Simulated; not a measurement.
The same path of CH5Ga (7 atoms, charge 0, multiplicity 1) was run twice with different band settings. Lost on the way: Ga1–H2, C3–H4. Made: H2–H4.

Method: RKS B3LYP-D4/def2-SVP.

Relaxed end points:

```xyz
7
Properties=species:S:1:pos:R:3
Ga 0.698 -0.451 0.675
H 1.988 -1.192 0.147
C -0.598 0.359 -0.585
H -0.486 -0.025 -1.610
H 0.463 -0.340 2.232
H -0.431 1.450 -0.611
H -1.634 0.199 -0.248
```

```xyz
7
Properties=species:S:1:pos:R:3
Ga -0.008 -0.195 0.914
H 1.736 -0.535 -0.637
C -1.032 0.728 -0.235
H 1.257 -1.097 -0.854
H 0.663 -1.094 1.966
H -0.700 0.917 -1.258
H -1.916 1.276 0.104
```

Common settings: spring 5.0 eV/Å²; optimiser quadratic models (default); start path through a guess of the saddle point; force threshold 0.03 eV/Å; iteration limit 60; end points relaxed.

| run | movable images | climbing image |
| --- | --- | --- |
| 1 | 5 | yes |
| 2 | 1 | no |

Task: What does each run give, and how far can it be trusted?

Result: Run 1: converged after 15 iterations, highest image 3.214 eV above the first end. Neighbouring images differ by up to 2.0 eV, so the band resolves the path poorly. A vibrational analysis at the climbing image gives one clearly imaginary mode, 1282i cm⁻¹: a first-order saddle point.
Run 2: converged after 9 iterations, highest image 2.581 eV above the first end. The highest image is an end point: on this band no image between the ends rises above it. So few images can step over the top or miss a turn of the path.
The orbitals stay closed-shell, which can raise the energy where a bond breaks towards radicals; this wasn't checked here.

Wall times: B3LYP-D4/def2-SVP relaxation (2 runs, 7 atoms), 26 to 56 s each; B3LYP-D4/def2-SVP vibrational analysis, 1.8 min; B3LYP-D4/def2-SVP path search (2 runs, 7 atoms), 44 s to 4.9 min each. They ran on one thread of Arm Neoverse N1. Launch command: `dft run input.yaml --threads 1 --pin off --max-ram 2048MiB --backend cpu --events-out ev --progress --plain --runs-dir out`. The times give a sense of scale, and aren't a controlled comparison. The hosts were shared, so the times are rough. The program was a development build.
